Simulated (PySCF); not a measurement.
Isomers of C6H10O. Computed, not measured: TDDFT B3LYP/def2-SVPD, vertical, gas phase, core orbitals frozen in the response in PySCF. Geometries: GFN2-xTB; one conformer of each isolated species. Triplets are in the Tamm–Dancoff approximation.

Question: Rank by computed lowest singlet excitation energy, lowest first.
A. `C/C=C/C=C\CO`
B. `C#C[C@H](C)COC`
C. `OCC1CC=CC1`
D. `CC(C)(C)C=C=O`

Answer: D (3.59 eV), A (5.28 eV), C (6.30 eV), B (6.72 eV).

| SMILES | S1 (eV) | T1 (eV) | f (S1) | LUMO (eV) | gap (eV) | S1 mainly |
| --- | --- | --- | --- | --- | --- | --- |
| CC(C)(C)C=C=O | 3.59 | 3.23 | 0.000 | -1.18 | 5.29 | H→L (99%) |
| C/C=C/C=C\CO | 5.28 | 3.08 | 0.634 | -1.01 | 5.22 | H→L (92%) |
| OCC1CC=CC1 | 6.30 | 4.44 | 0.001 | 0.28 | 7.04 | H→L (77%) |
| C#C[C@H](C)COC | 6.72 | 5.57 | 0.000 | 0.43 | 7.81 | H-1→L+2 (56%) |

H and L stand for HOMO and LUMO.

Time and hardware: 4 timed runs behind this (TDDFT B3LYP/def2-SVPD; inputs of 17 atoms) took 29 to 98 s of wall time each, on one thread of Arm Neoverse V2 (where recorded). Some hosts were shared with other jobs, which can slow a run.
